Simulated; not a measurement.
`C[S][Mg][NH2]` + NH₃ → `[NH2][Mg][NH2]` + CH₃SH  (ligand exchange at a Mg–S bond)

Computed with an electronic-structure code on PBE0-D4/def2-TZVP structures; ΔE is electronic, products minus reactants. CBS: MP2 limit from def2 TZ/QZ plus the TZ coupled-cluster correction, frozen cores. This one scheme is used for every species. DFT in def2-TZVPP. B3LYP here is the variant with VWN-RPA as its local correlation; programs differ in this. HSE06 is defined as in plane-wave codes. For Mg outer-core shells are correlated without core-valence functions, which leaves a few kJ/mol of doubt a bond. One conformer a species, not always the lowest.

```csv
level,ΔE (kcal/mol),difference from CCSD(T)/CBS
PBE-D4,14.8,0.6
revPBE-D4,14.8,0.6
BLYP-D4,13.3,-0.9
r2SCAN-D4,14.6,0.4
B97M-V,15.1,0.9
PBE0-D4,15.4,1.2
B3LYP-D4,13.9,-0.3
r2SCANh-D4,14.8,0.6
HSE06-D4,15.5,1.3
BHLYP-D4,14.6,0.4
CAM-B3LYP-D4,12.9,-1.3
ωB97X-V,13.8,-0.4
ωB97M-V,13.8,-0.4
B2PLYP,13.5,-0.7
PBE,14.5,0.3
revPBE,14.6,0.4
BLYP,12.8,-1.4
PBE0,15.1,0.9
B3LYP,13.4,-0.8
r2SCANh,14.7,0.5
r2SCAN0,15.0,0.8
HSE06,15.2,1.0
BHLYP,14.0,-0.2
CAM-B3LYP,12.5,-1.7
LC-ωPBE,13.5,-0.7
RPA@PBE/def2-TZVPP,12.8,-1.4
HF/def2-SVP,15.5,1.3
MP2/def2-SVP,14.0,-0.2
CCSD/def2-SVP,13.9,-0.3
CCSD(T)/def2-SVP,14.0,-0.2
HF/def2-TZVPP,15.1,0.9
MP2/def2-TZVPP,13.8,-0.4
SCS-MP2/def2-TZVPP,13.2,-1.0
CCSD/def2-TZVPP,13.5,-0.7
CCSD(T)/def2-TZVPP,13.7,-0.5
HF/def2-QZVPP,15.0,0.8
MP2/def2-QZVPP,14.0,-0.2
SCS-MP2/def2-QZVPP,13.5,-0.7
MP2/CBS(def2),14.3,0.1
CCSD/CBS(def2),14.0,-0.2
CCSD(T)/CBS,14.2,0
```

Largest T1 diagnostic among the species: 0.009.

Leaving LDA and LC-ωPBE aside and taking each functional with its dispersion term where it has one, the values spread over 2.6 kcal/mol, from CAM-B3LYP-D4 to HSE06-D4. LDA lies −0.9 kcal/mol from PBE without D4. From BLYP to BHLYP (50 % exact exchange), in def2-TZVPP and without D4, ΔE moves by +1.2 kcal/mol.

CCSD(T)/CBS has its own doubt, a few kJ/mol and more with outer-core shells, so smaller differences from it don't rank the levels.

Wall times of runs on species here (4 to 9 atoms): LC-wPBE/def2-TZVPP single point (2 runs), 0.4 to 0.75 s each on 2 to 4 threads; PBE0-D4/def2-TZVPP single point (4 runs), 0.35 to 3.1 s each on 2 to 4 threads; B3LYP-D4/def2-TZVPP single point (4 runs), 0.5 to 4.3 s each on 2 to 4 threads; HSE06-D4/def2-TZVPP single point (2 runs), 1.4 to 3.4 s each on 2 threads; PBE0-D4/def2-TZVP relaxation (4 runs), 2.4 to 22 s each on 2 to 4 threads; PBE0-D4/def2-TZVP vibrational analysis (4 runs), 7.5 s to 2.2 min each on 2 to 4 threads. They ran on AMD EPYC 7R13 or Intel Xeon 6975P-C (where recorded). Some hosts were shared with other jobs. The program was a development build.
